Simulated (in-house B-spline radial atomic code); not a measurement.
## Ionising Hs⁷⁺ with different functionals

Computed with an all-electron radial atomic-structure program (B-spline basis): scalar-relativistic (spin-free X2C) Hamiltonian, Fermi nucleus of rms radius 5.96664 fm, spin-polarised at highest spin, spherical fractional occupations for the functionals, the average over the highest-spin determinants for Hartree-Fock. The ionisation energy is the difference of two self-consistent energies, [Rn] 5f14 6d1 → [Rn] 5f14, without Breit or QED terms; ε is the level of the shell that loses the electron (its least bound occupied spin orbital). There is no spin-orbit coupling in this Hamiltonian.

Hybrids are left out here: with spherical fractional occupations of an open shell their exact exchange keeps a self-interaction that integer-occupation calculations don't have.

| method | rung | ΔSCF (eV) | -ε(6d) (eV) |
| --- | --- | --- | --- |
| Hartree-Fock | Hartree-Fock | 89.23 | 89.57 |
| LDA VWN5 | LDA | 90.79 | 83.99 |
| LDA PW92 | LDA | 90.79 | 83.98 |
| LDA exchange-only | LDA | ? | ? |
| PBE | GGA | ? | ? |
| PBEsol | GGA | 90.39 | 83.63 |
| BLYP | GGA | 90.39 | 83.55 |
| RPBE | GGA | 90.23 | 83.45 |
| PW91 | GGA | 90.49 | 83.69 |
| BP86 | GGA | 90.38 | 83.65 |
| AM05 | GGA | 90.39 | 83.63 |
| OLYP | GGA | 90.48 | 83.67 |
| TPSS | meta-GGA | 90.11 | 83.36 |
| SCAN | meta-GGA | 90.65 | 83.94 |
| r2SCAN | meta-GGA | 89.85 | 83.30 |
| M06-L | meta-GGA | 89.27 | 82.56 |
| revTPSS | meta-GGA | 90.07 | 83.35 |

Problem. What does LDA exchange-only give?

Solution. ΔSCF 89.22 eV, and -ε(6d) = 82.48 eV.

Problem. What does PBE give?

Solution. ΔSCF 90.36 eV, and -ε(6d) = 83.58 eV.

Problem. How do they compare with the NIST value?

Solution. NIST lists 91.7 eV ± 0.5 (semi-empirical, ground level to ground level). Errors run from -2.48 to -0.91 eV; LDA VWN5 is closest (-0.91 eV), though others lie within the uncertainty of it, and part of that can be cancellation, since the calculations leave out spin-orbit coupling, Breit-QED terms, multiplet and fine-structure energies. Hartree-Fock also lacks correlation.

Run times: 17 timed runs behind this took 0.4 to 5.2 s of wall time each (median 0.46 s), on one thread (processor not recorded).
